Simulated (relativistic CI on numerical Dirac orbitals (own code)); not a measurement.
# Electric-dipole lines of No⁴⁷⁺

These numbers are calculated, not measured: Dirac-Coulomb-Breit CI, KLI orbitals optimised for each configuration, model QED, unscaled Slater integrals (own radial code, finite nucleus).

CI space (outside the closed core [Ar] 3d10): 4s²4p⁶4d¹⁰4f⁹, 4s²4p⁶4d⁹4f¹⁰, 4s²4p⁶4d⁸4f¹¹, 4s²4p⁶4d¹⁰4f⁸5s, 4s²4p⁵4d¹⁰4f¹⁰, 4s²4p⁶4d¹⁰4f⁷5s², 4s²4p⁶4d¹⁰4f⁸5p, 4s²4p⁶4d¹⁰4f⁸5d, 4s4p⁶4d¹⁰4f¹⁰, 4p⁶4d¹⁰4f¹¹, 4s4p⁵4d¹⁰4f¹¹, 4p⁶4d¹⁰4f⁹5s². Levels of other configurations are missing.

```csv
λ vac (nm),Lower,Upper,A (s⁻¹),gf,Branching (%)
2.7452,4s²4p⁶4d¹⁰4f⁹ ⁴I°15/2 [1],4s²4p⁶4d⁹4f¹⁰ ⁶H13/2 [398],2.23e+12,3.52e+00,49.9
2.7513,4s²4p⁶4d¹⁰4f⁹ ⁴I°15/2 [1],4s²4p⁶4d⁹4f¹⁰ ⁴I15/2 [383],3.01e+11,5.46e-01,11.8
2.7577,4s²4p⁶4d¹⁰4f⁹ ⁴I°15/2 [1],4s²4p⁶4d⁹4f¹⁰ ⁶G13/2 [373],3.62e+12,5.77e+00,84.7
2.7589,4s²4p⁶4d¹⁰4f⁹ ⁴I°15/2 [1],4s²4p⁶4d¹⁰4f⁸5s ⁴H13/2 [371],3.12e+11,4.99e-01,78.8
2.7825,4s²4p⁶4d¹⁰4f⁹ ⁴G°11/2 [3],4s²4p⁶4d⁹4f¹⁰ ⁶H13/2 [398],2.33e+11,3.79e-01,5.2
2.7833,4s²4p⁶4d¹⁰4f⁹ ⁴F°9/2 [2],4s²4p⁶4d⁹4f¹⁰ ⁴D7/2 [376],1.90e+12,1.77e+00,84.1
2.7871,4s²4p⁶4d¹⁰4f⁹ ⁴F°9/2 [2],4s²4p⁶4d⁹4f¹⁰ ⁴D7/2 [370],1.34e+12,1.25e+00,63.1
2.7969,4s²4p⁶4d¹⁰4f⁹ ⁴F°9/2 [2],4s²4p⁶4d⁹4f¹⁰ ⁴D7/2 [359],4.93e+11,4.63e-01,36.2
2.8043,4s²4p⁶4d¹⁰4f⁹ ⁴F°9/2 [2],4s²4p⁶4d⁹4f¹⁰ ⁴D7/2 [348],4.36e+11,4.11e-01,50.2
2.8061,4s²4p⁶4d¹⁰4f⁹ ²P°3/2 [4],4s²4p⁶4d⁹4f¹⁰ ²P1/2 [377],4.61e+12,1.09e+00,96.2
2.8093,4s²4p⁶4d¹⁰4f⁹ ⁴I°15/2 [1],4s²4p⁶4d⁹4f¹⁰ ⁴K15/2 [311],5.25e+11,9.93e-01,43.0
2.8175,4s²4p⁶4d¹⁰4f⁹ ⁴I°15/2 [1],4s²4p⁶4d⁹4f¹⁰ ⁶H15/2 [304],1.09e+12,2.07e+00,87.2
2.8184,4s²4p⁶4d¹⁰4f⁹ ⁴F°9/2 [2],4s²4p⁶4d⁹4f¹⁰ ⁴G11/2 [332],4.41e+11,6.30e-01,14.0
2.8217,4s²4p⁶4d¹⁰4f⁹ ⁴I°15/2 [1],4s²4p⁶4d⁹4f¹⁰ ⁴I15/2 [299],2.38e+11,4.55e-01,64.9
2.8296,4s²4p⁶4d¹⁰4f⁹ ⁴G°11/2 [3],4s²4p⁶4d⁹4f¹⁰ ⁴G11/2 [332],2.52e+12,3.63e+00,80.2
2.8314,4s²4p⁶4d¹⁰4f⁹ ⁴I°15/2 [1],4s²4p⁶4d⁹4f¹⁰ ⁴I15/2 [284],2.26e+12,4.35e+00,93.2
2.8326,4s²4p⁶4d¹⁰4f⁹ ⁴F°9/2 [2],4s²4p⁶4d⁹4f¹⁰ ⁴G9/2 [317],3.34e+11,4.02e-01,24.8
2.8365,4s²4p⁶4d¹⁰4f⁹ ⁴G°11/2 [3],4s²4p⁶4d⁹4f¹⁰ ⁴G11/2 [326],3.43e+11,4.97e-01,41.3
2.8408,4s²4p⁶4d¹⁰4f⁹ ²P°3/2 [4],4s²4p⁶4d⁹4f¹⁰ ⁴D3/2 [336],1.17e+12,5.66e-01,70.3
2.8587,4s²4p⁶4d¹⁰4f⁹ ⁴F°9/2 [2],4s²4p⁶4d⁹4f¹⁰ ⁴F9/2 [285],2.18e+12,2.67e+00,92.5
2.8604,4s²4p⁶4d¹⁰4f⁹ ²P°3/2 [4],4s²4p⁶4d⁹4f¹⁰ ²D3/2 [314],1.34e+12,6.57e-01,88.6
2.8645,4s²4p⁶4d¹⁰4f⁹ ²P°3/2 [4],4s²4p⁶4d⁹4f¹⁰ ²D5/2 [309],2.65e+12,1.95e+00,97.8
2.8752,4s²4p⁶4d¹⁰4f⁹ ⁶H°13/2 [7],4s²4p⁶4d⁹4f¹⁰ ⁶H13/2 [398],1.70e+12,2.96e+00,38.2
2.8890,4s²4p⁶4d¹⁰4f⁹ ⁶H°13/2 [7],4s²4p⁶4d⁹4f¹⁰ ⁶G13/2 [373],3.13e+11,5.48e-01,7.3
2.8927,4s²4p⁶4d¹⁰4f⁹ ⁶H°15/2 [8],4s²4p⁶4d⁹4f¹⁰ ⁴I15/2 [383],1.72e+12,3.46e+00,67.6
2.8978,4s²4p⁶4d¹⁰4f⁹ ⁶H°15/2 [8],4s²4p⁶4d⁹4f¹⁰ ⁴K17/2 [378],3.48e+11,7.88e-01,18.7
2.8989,4s²4p⁶4d¹⁰4f⁹ ⁴G°11/2 [3],4s²4p⁶4d⁹4f¹⁰ ⁴H13/2 [268],8.46e+11,1.49e+00,89.1
2.9046,4s²4p⁶4d¹⁰4f⁹ ²F°7/2 [6],4s²4p⁶4d⁹4f¹⁰ ²G9/2 [322],4.90e+11,6.19e-01,67.9
2.9092,4s²4p⁶4d¹⁰4f⁹ ²F°7/2 [6],4s²4p⁶4d⁹4f¹⁰ ⁴G9/2 [317],4.18e+11,5.31e-01,31.0
2.9155,4s²4p⁶4d¹⁰4f⁹ ²D°5/2 [5],4s²4p⁶4d⁹4f¹⁰ ²F7/2 [293],1.15e+12,1.17e+00,80.0
2.9198,4s²4p⁶4d¹⁰4f⁹ ⁴F°9/2 [2],4s²4p⁶4d⁹4f¹⁰ ²G9/2 [243],3.15e+11,4.03e-01,49.7
2.9222,4s²4p⁶4d¹⁰4f⁹ ⁴F°9/2 [2],4s²4p⁶4d⁹4f¹⁰ ⁴G11/2 [241],1.13e+12,1.74e+00,65.1
2.9238,4s²4p⁶4d¹⁰4f⁹ ⁴M°21/2 [14],4s²4p⁶4d⁹4f¹⁰ ⁴L19/2 [388],3.57e+11,9.16e-01,20.5
2.9255,4s²4p⁶4d¹⁰4f⁹ ⁴L°19/2 [15],4s²4p⁶4d⁹4f¹⁰ ⁴L19/2 [388],1.10e+12,2.82e+00,63.1
2.9257,4s²4p⁶4d¹⁰4f⁹ ⁴K°17/2 [12],4s²4p⁶4d⁹4f¹⁰ ⁴K17/2 [378],1.27e+12,2.93e+00,68.0
2.9343,4s²4p⁶4d¹⁰4f⁹ ⁴G°11/2 [3],4s²4p⁶4d⁹4f¹⁰ ⁴G11/2 [241],5.91e+11,9.16e-01,34.1
2.9471,4s²4p⁶4d¹⁰4f⁹ ⁴F°9/2 [2],4s²4p⁶4d⁹4f¹⁰ ⁴G11/2 [230],4.25e+11,6.65e-01,91.2
2.9795,4s²4p⁶4d¹⁰4f⁹ ⁴M°21/2 [14],4s²4p⁶4d⁹4f¹⁰ ⁴N23/2 [327],3.37e+11,1.08e+00,93.6
2.9855,4s²4p⁶4d¹⁰4f⁹ ⁴G°11/2 [3],4s²4p⁶4d⁹4f¹⁰ ⁴H13/2 [222],3.04e+11,5.69e-01,94.1
3.0051,4s²4p⁶4d¹⁰4f⁹ ²D°5/2 [5],4s²4p⁶4d⁹4f¹⁰ ²F7/2 [233],4.37e+11,4.73e-01,87.2
3.0057,4s²4p⁶4d¹⁰4f⁹ ⁴I°15/2 [1],4s²4p⁶4d⁹4f¹⁰ ⁴K17/2 [211],9.56e+11,2.33e+00,98.1
3.0084,4s²4p⁶4d¹⁰4f⁹ ⁶H°13/2 [7],4s²4p⁶4d⁹4f¹⁰ ⁶H15/2 [260],3.14e+11,6.82e-01,69.3
3.0126,4s²4p⁶4d¹⁰4f⁹ ⁴H°13/2 [17],4s²4p⁶4d⁹4f¹⁰ ⁴K15/2 [311],4.43e+11,9.65e-01,36.3
3.0181,4s²4p⁶4d¹⁰4f⁹ ⁴L°19/2 [15],4s²4p⁶4d⁹4f¹⁰ ⁴M21/2 [287],4.07e+11,1.22e+00,92.8
3.0500,4s²4p⁶4d¹⁰4f⁹ ⁴K°17/2 [12],4s²4p⁶4d⁹4f¹⁰ ⁴L19/2 [261],3.00e+11,8.36e-01,89.2
```

Terms are leading LS components. Brackets give the number of a level in order of energy, since labels repeat. The list gives strong lines, with weight on those to low levels, without lines whose two gauges differ by over a factor of 2.5, among the lowest 400 of 9660 levels, so that lines to higher ones, which can be the strongest, are missing. Levels whose partners in the same complex of configurations lie outside the list can be far off, and so can their lines. Rates are taken at the computed energies, electric ones in the length gauge.

At this charge energies of transitions that change n are usually good to better than 1 %, and those within a shell (Δn = 0) to a few per cent.

LS names give the leading component of a level, which can be under half, so a name can repeat, a term be missing and a line seem to break the LS rules.

The calculation behind this took 15 s of wall time on one thread (processor not recorded).
